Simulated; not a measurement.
Cf2.5+, 95.5 electrons, occupied as [Rn] 5f8.5 7p1 (fractional occupations, a model configuration).

All-electron calculation, Dirac Kohn-Sham, PBE, spin-unpolarised, spherical densities, finite nucleus; open shells are shared between the two j in proportion to 2j + 1; Fermi nuclear charge, rms radius 5.84 fm (estimated from 0.836 A^(1/3) + 0.57 fm). Program: a radial shooting solver on a logarithmic mesh with Libxc functionals.

Energy parts (eV):
total: -899987.70
kinetic: 1142346.57
electron-nucleus: -2357558.79
Hartree: 329868.54
exchange-correlation: -14644.01

Orbitals (lengths in bohr, moments of r in powers of bohr):
| orbital | occ. | eigenvalue (eV) | <r^4> | <1/r> |
|---|---|---|---|---|
| 1s1/2 | 2 | -135137.1 | 1.392e-07 | 137.7 |
| 2s1/2 | 2 | -25889.09 | 0.00001824 | 35.37 |
| 2p1/2 | 2 | -25055.81 | 0.00001018 | 35.41 |
| 2p3/2 | 4 | -19790.11 | 0.00002157 | 24.53 |
| 3s1/2 | 2 | -6687.602 | 0.0006474 | 12.77 |
| 3p1/2 | 2 | -6298.972 | 0.0005409 | 12.70 |
| 3p3/2 | 4 | -5065.699 | 0.0009324 | 9.809 |
| 3d3/2 | 4 | -4450.489 | 0.0005801 | 9.713 |
| 3d5/2 | 6 | -4209.878 | 0.0006749 | 9.171 |
| 4s1/2 | 2 | -1786.925 | 0.01272 | 5.481 |
| 4p1/2 | 2 | -1606.672 | 0.01271 | 5.376 |
| 4p3/2 | 4 | -1274.988 | 0.02064 | 4.387 |
| 4d3/2 | 4 | -988.9521 | 0.02086 | 4.213 |
| 4d5/2 | 6 | -929.4127 | 0.02373 | 4.022 |
| 4f5/2 | 6 | -552.6288 | 0.02273 | 3.778 |
| 4f7/2 | 8 | -536.3097 | 0.02417 | 3.707 |
| 5s1/2 | 2 | -430.0742 | 0.2117 | 2.478 |
| 5p1/2 | 2 | -356.4433 | 0.2460 | 2.368 |
| 5p3/2 | 4 | -272.0465 | 0.4033 | 1.993 |
| 5d3/2 | 4 | -163.8006 | 0.6299 | 1.775 |
| 5d5/2 | 6 | -151.1950 | 0.7278 | 1.700 |
| 5f5/2 | 3.64286 | -33.7622 | 4.041 | 1.210 |
| 5f7/2 | 4.85714 | -31.9731 | 4.560 | 1.178 |
| 6s1/2 | 2 | -83.9624 | 4.818 | 1.049 |
| 6p1/2 | 2 | -61.5928 | 7.392 | 0.9396 |
| 6p3/2 | 4 | -47.3453 | 13.61 | 0.7839 |
| 7p1/2 | 0.333333 | -17.1994 | 268.4 | 0.3582 |
| 7p3/2 | 0.666667 | -15.0453 | 422.6 | 0.3161 |

The highest occupied level is 7p3/2 at -15.045 eV. The electron density at the nucleus is 1.028e+07 e/bohr^3.

Run time: the run behind this needed 0.22 s of wall time on one thread (processor not recorded).
